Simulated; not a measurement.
Results of a calculation; reference values are marked as such.
Bh, 107 electrons, occupied as [Hg] 5f14 6p5.5 6d5 7s2 6f0.5 (fractional occupations, a model configuration). Level of theory: Dirac Kohn-Sham, PBE, spin-unpolarised, spherical densities, point nucleus; open shells are shared between the two j in proportion to 2j + 1 (a radial shooting solver on a logarithmic mesh with Libxc functionals).

Radial electron density D(r) = 4 pi r^2 rho(r):

```
   r/bohr * D(r) (the largest magnitude, 210, reaches the edge; | marks zero)
 0.003848 |                                           *
 0.005604 |                                               *
 0.008228 |                                              *
  0.01208 |                                         *
  0.01774 |                                          *
  0.02583 |                                                   *
  0.03792 |                                                      *
  0.05568 |                                             *
  0.08174 |                                                     *
    0.119 |                                                 *
   0.1748 |                                      *
   0.2566 |                                        *
   0.3767 |                   *
   0.5487 |                *
   0.8056 |          *
    1.183 |    *
    1.736 | *
    2.529 |*
    3.713 *
    5.451 *
    8.003 *
    11.66 *
    17.11 *
    25.12 *
    36.88 *
    53.72 *
```

D(r) has 6 maxima, at r = 0.00627, 0.0331, 0.0952, 0.228, 0.523, 27.0 bohr, and minima at 0.0144, 0.0584, 0.165, 0.456 bohr, inside which lie 2.19, 10.64, 30.34, 63.72 electrons.

Timing: the calculation behind this took 0.84 s on one thread (processor not recorded).
